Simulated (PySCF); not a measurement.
Two species compared at the same levels of theory.

First species: C4H12OSi2.
InChI=1S/C4H12OSi2/c1-7-3-4(6)2-5/h2,4H,3,7H2,1,6H3/t4-/m0/s1

Second species: C4H12OSi2.
SMILES with atom numbers: `[CH3:1][CH2:2][O:3]/[C:4]([SiH3:5])=[CH:6]/[SiH3:7]` (hydrogens: H8, H9, H10 on C1; H11, H12 on C2; H13, H14, H15 on Si5; H16 on C6; H17, H18, H19 on Si7)

Structure used (GFN2-xTB), in Å, numbered top down from 1:
```
atom  x, y, z in Å
C1     3.2237   -0.0361    0.4900
C2     1.8715   -0.4434   -0.0733
O3     0.8915    0.4058    0.4875
C4    -0.4212    0.2464    0.1402
Si5   -1.4212    1.5515    1.0826
C6    -0.8960   -0.6679   -0.7107
Si7   -2.6954   -0.8660   -1.1699
H8     3.2190   -0.1322    1.5726
H9     4.0022   -0.6722    0.0778
H10    3.4352    0.9992    0.2355
H11    1.8674   -0.3463   -1.1688
H12    1.6493   -1.4897    0.1822
H13   -2.4075    0.8882    1.9401
H14   -0.4775    2.3240    1.8878
H15   -2.1160    2.4202    0.1285
H16   -0.2051   -1.3573   -1.1830
H17   -3.5167   -1.1822    0.0034
H18   -3.2241    0.3454   -1.8062
H19   -2.7890   -1.9781   -2.1236
```

Levels: PBE0/def2-SVPD for dipole moment, HOMO energy, LUMO energy, HOMO–LUMO gap, static isotropic polarisability and electronic spatial extent ⟨r²⟩ about the centre of nuclear charge; TDDFT PBE0/def2-SVPD for lowest singlet excitation; TDA PBE0/def2-SVPD for lowest triplet excitation (Tamm–Dancoff); GFN2-xTB for rotational constant A and rotational constant C. Geometries: GFN2-xTB. Each structure is a single optimised conformer of the isolated species, non-relativistic unless stated; the electronic structure was computed with PySCF and density fitting.

The conformers computed, where there is a choice (atom-mapped SMILES and torsion angles):
- `[CH3:1][SiH2:2][CH2:3][C@@H:4]([SiH3:5])[CH:6]=[O:7]`: C1–Si2–C3–C4 180°, Si2–C3–C4–Si5 174°, C3–C4–C6–O7 153°
- `[CH3:1][CH2:2][O:3]/[C:4]([SiH3:5])=[CH:6]/[SiH3:7]`: C1–C2–O3–C4 180°, C2–O3–C4–Si5 180°

Values for the first species:

* Dipole moment: 3.62 D
* HOMO energy: -7.33 eV
* LUMO energy: -0.96 eV
* HOMO–LUMO gap: 6.37 eV
* Lowest singlet excitation: 4.20 eV
* Lowest triplet excitation (Tamm–Dancoff): 3.59 eV
* Static isotropic polarisability: 106.7 au
* Electronic spatial extent ⟨r²⟩ about the centre of nuclear charge: 1690 bohr²
* Rotational constant A: 2.755 GHz
* Rotational constant C: 0.687 GHz

Problem. Estimate the same properties for the second species, and the change in each.

Solution. 
```csv
property,first,second,second less first
dipole moment,3.62 D,1.78 D,-1.84 D
HOMO energy,-7.33 eV,-6.94 eV,+0.39 eV
LUMO energy,-0.96 eV,-0.44 eV,+0.52 eV
HOMO–LUMO gap,6.37 eV,6.50 eV,+0.13 eV
lowest singlet excitation,4.20 eV,5.89 eV,+1.69 eV
lowest triplet excitation (Tamm–Dancoff),3.59 eV,3.86 eV,+0.27 eV
static isotropic polarisability,106.7 au,110.7 au,+4.0 au
electronic spatial extent ⟨r²⟩ about the centre of nuclear charge,1690 bohr²,1687 bohr²,-3 bohr²
rotational constant A,2.755 GHz,2.458 GHz,-0.297 GHz
rotational constant C,0.687 GHz,0.692 GHz,+0.005 GHz
```

On the first: The vertical singlet–triplet gap S1 − T1 is 0.61 eV (TDDFT singlet less Tamm–Dancoff triplet; S1: HOMO→LUMO, weight 0.93; T1: HOMO→LUMO, weight 0.93). The principal polarisabilities are 89.5, 105.2 and 125.2 au; their mean is the isotropic value.

On the second: The polarisability is 16.40 Å³ as a volume (1 au = 0.148185 Å³), or 1.54 au for each of the 72 electrons. The vertical singlet–triplet gap S1 − T1 is 2.03 eV (TDDFT singlet less Tamm–Dancoff triplet; S1: HOMO→LUMO, weight 0.96; T1: HOMO→LUMO, weight 0.94). GFN2-xTB frequencies show an imaginary mode (54i cm⁻¹), so this geometry is no minimum at that level.

Run times: of two timed runs behind this (TDDFT PBE0/def2-SVPD; inputs of 19 atoms), the shorter needed 1.8 min of wall time and the longer 1.9 min, on one thread of Arm Neoverse N1. The hosts were shared with other jobs, which can slow a run.
